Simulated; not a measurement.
Species: Am LIV. Configuration: [Kr] 4d6. Method: scalar-relativistic Kohn-Sham, PBE, spin-unpolarised, spherical densities, point nucleus; computed with a radial shooting solver on a logarithmic mesh with Libxc functionals.

Unscreened Slater integrals over Kohn-Sham orbitals (cm^-1).

\begin{tabular}{lr}
integral & value \\ \hline
F0(4d,4d) & 662400 \\
F2(4d,4d) & 336510 \\
F4(4d,4d) & 229520 \\
F0(4d,4p) & 659650 \\
F2(4d,4p) & 336410 \\
G1(4d,4p) & 416910 \\
G3(4d,4p) & 267710 \\
F0(4d,4s) & 677210 \\
G2(4d,4s) & 336800 \\
F0(4d,3d) & 846440 \\
F2(4d,3d) & 255490 \\
F4(4d,3d) & 129400 \\
G0(4d,3d) & 80101 \\
G2(4d,3d) & 103680 \\
G4(4d,3d) & 82178 \\
F0(4p,4p) & 659030 \\
F2(4p,4p) & 341660 \\
F0(4p,4s) & 675960 \\
G1(4p,4s) & 450860 \\
F0(4p,3d) & 834090 \\
F2(4p,3d) & 242680 \\
G1(4p,3d) & 77964 \\
G3(4p,3d) & 79374 \\
F0(4s,4s) & 695190 \\
F0(4s,3d) & 867440 \\
G2(4s,3d) & 85635 \\
F0(3d,3d) & 1518200 \\
F2(3d,3d) & 778040 \\
F4(3d,3d) & 501670 \\
\end{tabular}

Derived for the open shells (J is the average intra-shell exchange parameter used in DFT+U). 4d: Racah B = F2/49 - 5 F4/441 = 4265 cm^-1, C = 35 F4/441 = 18220 cm^-1, C/B = 4.27, F4/F2 = 0.682, J = (F2 + F4)/14 = 40430 cm^-1.

Time and hardware: the calculation behind this took 0.16 s of wall time on one thread (processor not recorded).
